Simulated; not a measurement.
Values are calculated unless marked as measured or tabulated.
Br I, 35 electrons, occupied as [Ar] 3d10 4s2 4p5.

Level of theory: non-relativistic Kohn-Sham, PBEsol, spin-polarised, spherical densities, point nucleus; open shells are filled with parallel spins first (a radial shooting solver on a logarithmic mesh with Libxc functionals).

Energy parts (Ry):
total: -5144.23024
kinetic: 5140.85750
electron-nucleus: -12303.86152
Hartree: 2197.16639
exchange-correlation: -178.39261

Orbitals (lengths in bohr, moments of r in powers of bohr; <r^-3> diverges for s and p1/2):
orbital,occ.,eigenvalue (Ry),<r^-3>
1s up,1,-961.2197,-
1s down,1,-961.2152,-
2s up,1,-123.5052,-
2s down,1,-123.5027,-
2p up,3,-111.3561,1264
2p down,3,-111.3519,1264
3s up,1,-16.84944,-
3s down,1,-16.84385,-
3p up,3,-12.60176,181.8
3p down,3,-12.59538,181.9
3d up,5,-5.02521,23.28
3d down,5,-5.01700,23.31
4s up,1,-1.45304,-
4s down,1,-1.39638,-
4p up,3,-0.60448,13.54
4p down,2,-0.55086,13.37

The highest occupied level is 4p down at -7.495 eV. The spin density at the nucleus is -0.13288 e/bohr^3 (1s -0.07117, 2s 0.01776, 3s 0.00948, 4s -0.08895), a Fermi contact field of -6.97 T. The electron density at the nucleus is 2.955e+04 e/bohr^3. Spin moment in Bohr magnetons: 1. Virial ratio -V/T = 2.00066. For comparison, the ionisation energy in NIST's Atomic Spectra Database is 11.814 eV (measured). In exact Kohn-Sham theory the highest level is minus the ionisation energy, but local and semilocal functionals leave it too shallow, through self-interaction and a potential that decays too fast; potentials with the right tail come closer.

Time and hardware: the run behind this took 0.18 s (wall time) on one thread (processor not recorded).
